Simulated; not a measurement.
Reactions of CH6AlNO (`C[NH][AlH][OH]`).

Isolated molecules relaxed with PBE0-D4/def2-TZVP; ΔE leaves out vibrations. CBS: MP2 limit from def2 TZ/QZ plus the TZ coupled-cluster correction, frozen cores. This one scheme is used for every species, atoms too. DFT in def2-TZVPP. No spin–orbit coupling; open shells (•) take unrestricted orbitals. Spin–orbit coupling would lower the free atoms: a little for Al, C, O. One conformer a species, not always the lowest. Close contacts that the SMILES don't draw, and that count in the energies: F···Al 2.04 Å in `[OH][AlH][S]BF`.

```csv
reaction,r2SCAN-D4 (eV),B2PLYP (eV),CCSD(T)/CBS(def2) (eV)
`C[NH][AlH][OH]` + H–F → `C[NH][AlH][F]` + H₂O,-0.57,-0.58,-0.56
`C[NH][AlH][OH]` + HCl → `[OH][AlH][Cl]` + CH₃NH₂,-0.84,-0.83,-0.82
`C[NH][AlH][OH]` + `FBS` → `[OH][AlH][S]BF` + CH₃NH₂,-0.39,-0.29,-0.40
`C[NH][AlH][OH]` + `O[SiH3]` → `C[NH][AlH][O][SiH3]` + H₂O,-0.28,-0.27,-0.33
`C[NH][AlH][OH]` + `N[SiH3]` → `[OH][AlH][NH][SiH3]` + CH₃NH₂,-0.13,-0.13,-0.14
`C[NH][AlH][OH]` + NH₃ → `C[NH][AlH][NH2]` + H₂O,0.52,0.54,0.48
`C[NH][AlH][OH]` + `C[NH][AlH][F]` → `C[N](C)[AlH][F]` + `[NH2][AlH][OH]`,-0.19,-0.17,-0.19
`C[NH][AlH][OH]` → `[OH][AlH2]` + `C=N`,2.33,2.15,2.23
`C[NH][AlH][OH]` → Al• + C• + 6 H• + N• + O•,37.05,36.78,37.23
`C[NH][AlH][OH]` + SiH₄ → `[OH][AlH][SiH3]` + CH₃NH₂,0.89,0.96,0.91
```

Largest T1 diagnostic: 0.018, for Al•.

Wall-clock times of runs on species here (2 to 13 atoms): PBE0-D4/def2-TZVPP single point (21 runs), 0.15 to 4.5 s each; PBE0-D4/def2-TZVP vibrational analysis (20 runs), 0.8 s to 3.1 min each. They ran on 2 to 4 threads of various AMD EPYC, Arm Neoverse and Intel Xeon processors (where recorded). Some hosts were shared, so the times are rough. The program was a development build.
